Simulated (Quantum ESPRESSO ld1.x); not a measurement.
Question: All-electron atom: Cf I in [Xe] 4f14 5d10 5f11 6s1 6p6 7s2 (not the ground configuration). Method: Dirac Kohn-Sham, relativistic LDA (MacDonald-Vosko exchange, VWN5 correlation), spin-unpolarised, spherical densities, point nucleus; open shells are shared between the two j in proportion to 2j + 1; computed with ld1.x of Quantum ESPRESSO 7.5. Some entries of the table are withheld. Estimate them.

orbital,occ.,eigenvalue (eV),<r> (bohr),<r^2> (bohr^2)
1s1/2,2,-134341,0.01243,0.0002194
2s1/2,2,-25728.6,0.05133,0.003197
2p1/2,2,-24850.0,0.04123,0.002174
2p3/2,4,-19665.8,0.05225,0.003330
3s1/2,2,-6626.81,0.1340,0.02072
3p1/2,2,-6230.13,0.1254,0.01850
3p3/2,4,-5013.76,0.1452,0.02453
3d3/2,4,-4407.52,0.1246,0.01823
3d5/2,6,-4168.90,0.1303,0.01981
4s1/2,2,-1747.18,0.2895,0.09479
4p1/2,2,-1565.51,0.2868,0.09381
4p3/2,4,-1237.86,0.3249,0.1199
4d3/2,4,-955.064,0.3188,0.1171
4d5/2,6,-895.975,0.3299,0.1251
4f5/2,6,-521.354,0.3134,0.1143
4f7/2,8,-505.086,0.3187,0.1181
5s1/2,2,-397.310,0.5909,0.3907
5p1/2,2,-323.399,0.6102,0.4185
5p3/2,4,-239.615,0.6913,0.5367
5d3/2,4,-132.579,0.7596,(1)
5d5/2,6,-120.107,0.7878,(2)
6s1/2,1,-55.9054,1.310,1.921
6p1/2,2,-34.3057,1.467,(3)
6p3/2,4,-21.5450,1.749,(4)
5f5/2,4.71429,-4.9792,1.190,1.789
7s1/2,2,-4.2092,3.881,(5)
5f7/2,6.28571,-3.3897,1.246,1.997
7p1/2,0,(6),5.322,32.75
6d3/2,0,-1.3525,3.448,14.95
6d5/2,0,-0.9152,3.881,19.12
7p3/2,0,(7),6.481,48.68

Answer: 
(1) 5d3/2 <r^2> (bohr^2): 0.6559
(2) 5d5/2 <r^2> (bohr^2): 0.7056
(3) 6p1/2 <r^2> (bohr^2): 2.427
(4) 6p3/2 <r^2> (bohr^2): 3.467
(5) 7s1/2 <r^2> (bohr^2): 17.14
(6) 7p1/2 eigenvalue (eV): -1.4199
(7) 7p3/2 eigenvalue (eV): -0.8070

Timing: the run behind this took 0.91 s on one thread (processor not recorded).
